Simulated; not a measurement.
Values are calculated unless marked as measured or tabulated.
Species: Cn I. Configuration: [Rn] 5f14 6d9 7s2 7d1 (a chosen configuration; the ground configuration is not known). Code: a radial shooting solver on a logarithmic mesh with Libxc functionals. Model: scalar-relativistic Kohn-Sham, exchange-only PBE, spin-polarised, spherical densities, finite nucleus; open shells are filled with parallel spins first (spin-orbit coupling, left out, can overturn this in heavy ions); Fermi nuclear charge, rms radius 6.07 fm (estimated from 0.836 A^(1/3) + 0.57 fm).

Local quantities along the radius. ELF = 1/(1 + alpha^2) is the electron localisation function; alpha = (tau - tau_W)/tau_unif compares the Pauli kinetic energy density with that of the uniform gas (summed over spins). tau is taken from the large components.

r (bohr),ELF,alpha
0.0009117,1.000,0.01653
0.001096,1.000,0.01941
0.001307,0.999,0.02298
0.001558,0.999,0.02769
0.001873,0.999,0.03436
0.002233,0.998,0.04327
0.002663,0.997,0.05596
0.003176,0.994,0.07462
0.003817,0.989,0.1046
0.004552,0.978,0.1501
0.005428,0.952,0.2240
0.006524,0.889,0.3526
0.00778,0.765,0.5540
0.009277,0.580,0.8516
0.01115,0.406,1.211
0.0133,0.335,1.410
0.01586,0.371,1.302
0.01906,0.507,0.9870
0.02273,0.656,0.7235
0.0271,0.744,0.5870
0.03257,0.743,0.5876
0.03884,0.638,0.7525
0.04632,0.452,1.100
0.05568,0.347,1.370
0.06639,0.436,1.138
0.07917,0.616,0.7902
0.09516,0.695,0.6623
0.1135,0.596,0.8238
0.1353,0.385,1.264
0.1613,0.366,1.316
0.1939,0.584,0.8446
0.2313,0.702,0.6511
0.2758,0.617,0.7873
0.3315,0.350,1.362
0.3953,0.332,1.419
0.4713,0.575,0.8603
0.5665,0.646,0.7406
0.6756,0.551,0.9031
0.8056,0.450,1.106
0.9683,0.459,1.086
1.155,0.525,0.9509
1.377,0.545,0.9135
1.655,0.519,0.9618
1.973,0.488,1.024
2.353,0.446,1.114
2.829,0.356,1.346
3.373,0.196,2.027
4.022,0.039,4.997
4.835,0.006,13.41
5.765,0.011,9.358
6.874,0.039,4.981
8.197,0.067,3.723
9.853,0.079,3.406
11.75,0.068,3.700
14.01,0.044,4.672
16.84,0.020,6.975
20.08,0.007,12.21
23.95,0.001,27.27
28.78,0.000,88.08

On this mesh the ELF has minima near r = 0.013, 0.056, 0.16, 0.40, 0.81, 4.8 bohr, which separate the shells, and maxima near 0.027 (0.74), 0.095 (0.70), 0.23 (0.70), 0.57 (0.65), 1.4 (0.55).

Cost: the calculation behind this needed 0.48 s on one thread of Intel Xeon Platinum 8488C. The host was shared with other jobs.
